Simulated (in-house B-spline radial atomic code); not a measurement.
Binding energies in Es VIII (Es7+)

NIST's tabulated ground configuration is [Rn] 5f6; each binding energy is the energy of the ion with one electron taken from that subshell, relaxed, less that of the parent. Computed with a radial B-spline atomic code at the basis-set limit: Dirac-Hartree-Fock, average of configuration, Fermi nucleus of rms radius 5.85048 fm. Energies include first-order Breit, QED and recoil terms.

```csv
subshell,X-ray name,binding energy (eV),-ε (eV),relaxation (eV)
1s,K,138513,139578.8,109.6
2s,L1,26915,27117.9,64.4
2p1/2,L2,25986.8,26197.7,70.9
3s,M1,7113.5,7179.3,35.8
3p3/2,M3,5394.2,5442.6,33.4
3d3/2,M4,4743.7,4792.0,37.4
3d5/2,M5,4495.4,4539.0,36.0
4s,N1,2012.8,2036.5,16.1
4p1/2,N2,1817.6,1841.1,16.4
4p3/2,N3,1463.8,1481.2,14.2
4d3/2,N4,1156.9,1173.3,14.6
4d5/2,N5,1093.7,1108.7,14.0
5s,O1,560.4,568.1,5.8
5p1/2,O2,478.1,485.3,5.6
5p3/2,O3,387.5,392.6,4.5
5d3/2,O4,263.4,267.5,3.9
5d5/2,O5,249.4,253.1,3.7
6s,P1,166,167.3,0.9
6p1/2,P2,135.8,137.0,0.9
6p3/2,P3,115.8,116.5,0.6
5f,-,113.9,115.9,2.2
```

Relaxation = -ε minus the binding energy without Breit, QED and recoil terms.

Emission lines follow as differences of binding energies, with λ = 12398.42 eV·Å / E:

```tsv
line	holes	energy (eV)	wavelength (Å)
K-L2	1s → 2p1/2	112526.3	0.11018
K-M3	1s → 3p3/2	133118.9	0.093138
L2-M4	2p1/2 → 3d3/2	21243.1	0.58364
L1-M3	2s → 3p3/2	21520.8	0.57611
L2-N4	2p1/2 → 4d3/2	24829.9	0.49933
```

Q: What does it cost to remove both a 3s and a 5d3/2 electron?

A: 7406.8 eV, which is 29.87 eV more than the two single binding energies together.

Q: What does it cost to remove both a 3p3/2 and a 4p1/2 electron?

A: 7274.3 eV, which is 62.52 eV more than the two single binding energies together.

Q: What does it cost to remove both a 4d3/2 and a 5p3/2 electron?

A: 1574.9 eV, which is 30.43 eV more than the two single binding energies together.

Time and hardware: 39 timed runs behind this took 1.4 to 1.7 s of wall time each (median 1.5 s), on one thread (processor not recorded).
